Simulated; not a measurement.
# Worked example: C2H9ClSi2 + C3H10AlN → C2H11NSi2 + C3H8AlCl

Species: C2H9ClSi2 `CC[SiH]([SiH3])Cl`, singlet; C3H10AlN `C[CH](C)[AlH][NH2]`, singlet; C2H11NSi2 `CC[SiH](N)[SiH3]`, singlet; C3H8AlCl `C[CH](C)[AlH][Cl]`, singlet. The partners trade Cl for NH2: Si–Cl and Al–NH2 bonds give way to Si–NH2 and Al–Cl.

Shapes, held fixed at every level: PBE0-D4/def2-TZVP. Flexible molecules stand in one conformer, not always the lowest. Programs: an electronic-structure code. Electronic energies: no zero-point or thermal term.

At CCSD(T)/CBS estimate; 1 Eh = 2625.50 kJ/mol:

| species | energy (Eh) |
| --- | --- |
| C2H9ClSi2 | -1119.513361 |
| C3H10AlN | -416.934495 |
| C2H11NSi2 | -715.617843 |
| C3H8AlCl | -820.836015 |

Task: Work out ΔE of the reaction at this level.

Result: 
1. Products less reactants: (-715.617843) + (-820.836015) − [(-1119.513361) + (-416.934495)] = -0.006002 Eh = -15.8 kJ/mol.

Other levels give -17.9 (CCSD/def2-TZVPP) to -14.6 kJ/mol (B3LYP-D4/def2-TZVPP). No measured value is set beside it here. The CBS estimate extrapolates MP2 from def2-TZVPP and def2-QZVPP and adds CCSD(T) − MP2 in the triple-zeta set, cores frozen.

Time and hardware: 22 of the runs behind this (inputs of 13 to 16 atoms) needed 3.4 s to 3.3 min of wall time each (median 8.5 s), on 2 to 4 threads of AMD EPYC 7R13 (where recorded), plus one NVIDIA H100 GPU for 17 of the runs. Some hosts and some GPUs were shared, so the times are rough. The program was a development build.
